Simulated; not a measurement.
Input for Ga(H)(Cl)2(OH2) (Cl2GaH3O), SMILES O.[Cl][GaH][Cl] (of its parts, which are bonded in the computed structure), neutral, multiplicity 1, PBE/def2-SVPD. The structure is a stationary point at B3LYP-D3(BJ)/def2-SVP. The structure was generated by enumeration; whether it is a known compound was not checked.

Input:
```yaml
crystal:
  periodic: [false, false, false]
  atoms:
    - {symbol: Ga, position_ang: [0.58883580, -0.04565261, 0.00000000]}
    - {symbol: H, position_ang: [2.10880230, -0.35020158, 0.00000000]}
    - {symbol: Cl, position_ang: [-0.43391867, 0.60657861, -1.82939698]}
    - {symbol: Cl, position_ang: [-0.43391867, 0.60657861, 1.82939697]}
    - {symbol: O, position_ang: [-0.44419753, -1.89816784, 0.00000001]}
    - {symbol: H, position_ang: [-1.02794856, -1.83644871, 0.77782769]}
    - {symbol: H, position_ang: [-1.02794855, -1.83644872, -0.77782768]}
basis:
  gaussian:
    orbitals: def2-SVPD
hamiltonian:
  xc: {name: PBE}
```

Program output:

```
WARN dft: RAYON_NUM_THREADS=1 ignored (pool sized by the plan → 1); use --threads N
Functional definition: PBE
integrals: 0.09 GiB planned
1344 factors; their error is unknown
mean field: 0.50 GiB planned
mean field evaluation 1: about -79480.8897 eV, gradient 6.1e1 eV
mean field evaluation 2: about -79462.8828 eV, gradient 1.2e2 eV
mean field evaluation 4: about -79486.8898 eV, gradient 6.3e0 eV
mean field evaluation 8: about -79486.9092 eV, gradient 1.5e-1 eV
mean field evaluation 16: about -79486.9092 eV, gradient 3.1e-5 eV
mean field -79486.90921583 eV, -2921.0900355196 hartree, gradient 3.1e-5 eV, S^2 0.000000; 0 other end points of the search recorded, 0 dependent functions left out
reference -79486.90926523 eV, -2921.0900373349 hartree; 38, 38 occupied and 101, 101 virtual orbitals, 1344 factors
Total energy: -79486.90926523 eV, -2921.0900373349 hartree
```

The calculation finished and met its thresholds.

Cost: about 3 core-seconds (a rough figure).
